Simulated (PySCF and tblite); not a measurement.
Results of a calculation; reference values are marked as such.
System: C8H13 (charge +1), numbered as in [CH2:1]=[CH:2][C+:3]1[CH2:4][C@@H:5]([CH3:6])[C@@H:7]1[CH3:8].

Motion: shift of H on C8 from C8 to C3. GFN2-xTB gives an electronic barrier of 21.0 kcal/mol and a reaction energy of 15.8 kcal/mol.

DFT energies on a tight-binding saddle of a bond shift can be off by several kcal/mol. The ion is treated without a counter-ion.

What does PBE0/pcSseg-1 + D3(BJ), IEF-PCM chloroform give on GFN2-xTB geometries?

A barrier of 23.5 kcal/mol, 2.6 above the tight-binding barrier (from unrounded values), a reaction energy of 17.0 kcal/mol and, with GFN2-xTB thermal terms, ΔG‡(298 K) = 24.0 kcal/mol and k = 1.7×10⁻⁵ s⁻¹ (1 equivalent path).

Programs: tblite and PySCF.

Timing: the calculation behind this (21 atoms in its input) took 1.7 min of wall time on one thread of Arm Neoverse V2, with a peak memory of 1.1 GiB. The host was shared with other jobs, which can slow a run.
